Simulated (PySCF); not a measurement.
Mean polarisability (bohr³) of eight compounds of closed-shell metals: PBE beside CAM-B3LYP, computed with PySCF for isolated molecules in the bases named; differences from unrounded values. The eight are the first of their class met in an unordered collection, after screening for sound electronic states; none was chosen by its value. Each molecule has one DFT geometry for both levels.

```
molecule                                                                                                                                             basis  CAM-B3LYP
----------------------------------------------------------------------------------------------------------------------------------------------  ----------  ---------
Al(OH)3(SH2) (AlH5O3S), SMILES S.[OH][Al]([OH])[OH] (of its parts, which are bonded in the computed structure), neutral, multiplicity 1          def2-TZVP       52.5
Al(Me)2(PH2) (C2H8AlP), SMILES [CH3][Al]([CH3])[PH2]                                                                                             def2-TZVP       79.0
GaFClBr, SMILES [F][Ga]([Cl])[Br]                                                                                                               def2-TZVPD       61.0
Al(H)(Cl)(NMe2) (C₂H₇AlClN), SMILES C[N](C)[AlH][Cl]                                                                                             def2-TZVP       70.3
Mg(Br)(OSiH3) (BrH3MgOSi), SMILES [SiH3][O][Mg][Br]                                                                                              def2-TZVP       67.4
CH₂AlF₃O, SMILES F[C](F)(F)[AlH][OH]                                                                                                             def2-TZVP       40.9
Al2(mu-NH2)2(H)4 (Al2H8N2), SMILES [NH2][AlH2].[NH2][AlH2] (of the two monomers; the molecule is their bridged dimer), neutral, multiplicity 1   def2-TZVP       67.5
C2H6AlFO2, SMILES CC[O][Al]([OH])[F]                                                                                                             def2-TZVP       51.7
```

Question: Estimate the PBE values and say how PBE differs from CAM-B3LYP over the set. (An estimate is asked for; the answer gives what the named calculation found.)

Answer: 
```
molecule                                                                                                                                         PBE  difference
----------------------------------------------------------------------------------------------------------------------------------------------  ----  ----------
Al(OH)3(SH2) (AlH5O3S), SMILES S.[OH][Al]([OH])[OH] (of its parts, which are bonded in the computed structure), neutral, multiplicity 1         56.6         4.1
Al(Me)2(PH2) (C2H8AlP), SMILES [CH3][Al]([CH3])[PH2]                                                                                            83.1         4.1
GaFClBr, SMILES [F][Ga]([Cl])[Br]                                                                                                               64.8         3.9
Al(H)(Cl)(NMe2) (C₂H₇AlClN), SMILES C[N](C)[AlH][Cl]                                                                                            75.6         5.3
Mg(Br)(OSiH3) (BrH3MgOSi), SMILES [SiH3][O][Mg][Br]                                                                                             73.2         5.8
CH₂AlF₃O, SMILES F[C](F)(F)[AlH][OH]                                                                                                            44.3         3.5
Al2(mu-NH2)2(H)4 (Al2H8N2), SMILES [NH2][AlH2].[NH2][AlH2] (of the two monomers; the molecule is their bridged dimer), neutral, multiplicity 1  71.7         4.2
C2H6AlFO2, SMILES CC[O][Al]([OH])[F]                                                                                                            55.9         4.2
```
PBE lies below CAM-B3LYP in 0 and above it in 8 of the eight; the mean signed difference is 4.4 and the largest 5.8 bohr³.
